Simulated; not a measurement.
Consider the cleavage of the Si–Ga bond: `[CH3][Ga]([SiH3])[SH]` + `[OH][Al]([OH])[Cl]` → `[OH][Al]([Cl])[O][SiH3]` + `[CH3][GaH][SH]`.

Calculated with an electronic-structure code (gas phase, PBE0-D4/def2-TZVP geometries, no zero-point term in ΔE). CCSD(T)/CBS adds triple-zeta CCSD(T) − MP2 to the extrapolated MP2 energy (def2 sets, frozen cores). This one scheme is used for every species. For Ga outer-core shells are correlated without core-valence functions, which leaves a few kJ/mol of doubt a bond. Scalar relativity is left out up to krypton. Each species was taken in one conformer, which may not be the lowest.

| species | MP2/def2-TZVPP energy (Eh) |
| --- | --- |
| `[CH3][Ga]([SiH3])[SH]` | -2652.45315 |
| `[OH][Al]([OH])[Cl]` | -853.34631 |
| `[OH][Al]([Cl])[O][SiH3]` | -1143.61828 |
| `[CH3][GaH][SH]` | -2362.21537 |

Q: Work out ΔE.

A: ΔE = (-1143.61828) + (-2362.21537) − (-2652.45315) − (-853.34631) = -0.03419 Eh = -89.8 kJ/mol. CCSD(T)/CBS gives -84.8 kJ/mol.

Largest T1 diagnostic among the species: 0.013.

In def2-TZVPP, CCSD(T) changes the Hartree–Fock value by +32.6 kJ/mol (the triples alone add +4.5 kJ/mol) and MP2 changes it by +28.1 kJ/mol. From PBE to PBE0 (25 % exact exchange), in def2-TZVPP and without D4, ΔE moves by −10.1 kJ/mol.

Wall-clock times of runs on species here (6 to 11 atoms): PBE0-D4/def2-TZVPP single point (4 runs), 2.7 to 3.9 s each; PBE0-D4/def2-TZVP vibrational analysis (3 runs), 94 s to 2 min each. They ran on 2 to 4 threads of Arm Neoverse V1 or Arm Neoverse V2 (where recorded). Some hosts were shared, and the program was a development build.
